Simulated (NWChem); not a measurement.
# AlNH5O2F; SMILES of its parts N.[OH][Al]([OH])[F]

```xyz
10

Al     0.0998     0.0180    -0.2473
F      1.7413     0.2608     0.1171
O     -0.7363     1.3971    -0.8966
H     -0.2275     2.1172    -1.2983
O     -0.4001    -1.5867    -0.6916
H     -0.2497    -1.9254    -1.5862
N     -0.7260    -0.1068     1.5914
H     -1.4405     0.6236     1.7126
H     -0.0346    -0.0209     2.3481
H     -1.1760    -1.0314     1.6548
```
Atoms are numbered in this order, from 1.

All runs: NWChem. Pople sets run with spherical d functions. Structure relaxed at the PBE-D3(BJ)/def2-SVP level. Atomic charges in e: unrestrained fits to the electrostatic potential beside Mulliken populations; buried atoms are poorly determined by the fit.

For level Hartree-Fock/6-31G*:

```yaml
ESP Al1: 1.37
Mulliken Al1: 1.46
Mulliken F2: -0.62
ESP O3: -0.97
Mulliken O3: -0.97
ESP O5: -0.97
Mulliken O5: -0.98
ESP N7: -0.61
Mulliken N7: -1.10
```

**Question.** How do the values read with level B3LYP/def2-SVP instead?

**Answer.** 
* **ESP Al1**: 1.13
* **Mulliken Al1**: 0.80
* **Mulliken F2**: -0.44
* **ESP O3**: -0.85
* **Mulliken O3**: -0.50
* **ESP O5**: -0.85
* **Mulliken O5**: -0.51
* **ESP N7**: -0.41
* **Mulliken N7**: -0.21
